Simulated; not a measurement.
All-electron atom: the radium ion Ra30+ in [Kr] 4d10 4f12 (the NIST ground configuration). Calculated with a radial shooting solver on a logarithmic mesh with Libxc functionals: Dirac Kohn-Sham, BLYP, spin-unpolarised, spherical densities, point nucleus; open shells are shared between the two j in proportion to 2j + 1.

Normalised radial functions P(r) = r R(r) (large component), r in bohr:

| r | 4p1/2 | 4p3/2 |
|---|---|---|
| 0.0009274 | 0.0390 | 0.0046 |
| 0.00134 | 0.0552 | 0.0091 |
| 0.001921 | 0.0789 | 0.0176 |
| 0.002775 | 0.1156 | 0.0340 |
| 0.004009 | 0.1719 | 0.0646 |
| 0.005747 | 0.2550 | 0.1181 |
| 0.008303 | 0.3780 | 0.2108 |
| 0.012 | 0.5424 | 0.3560 |
| 0.0172 | 0.7209 | 0.5481 |
| 0.02484 | 0.8410 | 0.7470 |
| 0.0359 | 0.7340 | 0.8060 |
| 0.05145 | 0.2308 | 0.5085 |
| 0.07434 | -0.6336 | -0.2624 |
| 0.1074 | -1.2028 | -1.0617 |
| 0.154 | -0.5616 | -0.8822 |
| 0.2224 | 1.1224 | 0.6134 |
| 0.3214 | 2.0164 | 1.8798 |
| 0.4606 | 1.3072 | 1.5159 |
| 0.6656 | 0.3444 | 0.4938 |
| 0.9616 | 0.0295 | 0.0543 |

4p1/2: eigenvalue -1870.5 eV, 2 radial nodes at r = 0.0573, 0.176 bohr, <r> = 0.337 bohr, 90 % of the charge inside 0.487 bohr. 4p3/2: eigenvalue -1683.4 eV, 2 radial nodes at r = 0.0668, 0.195 bohr, <r> = 0.369 bohr, 90 % of the charge inside 0.532 bohr.

Time and hardware: the calculation behind this took 0.11 s of wall time on one thread (processor not recorded).
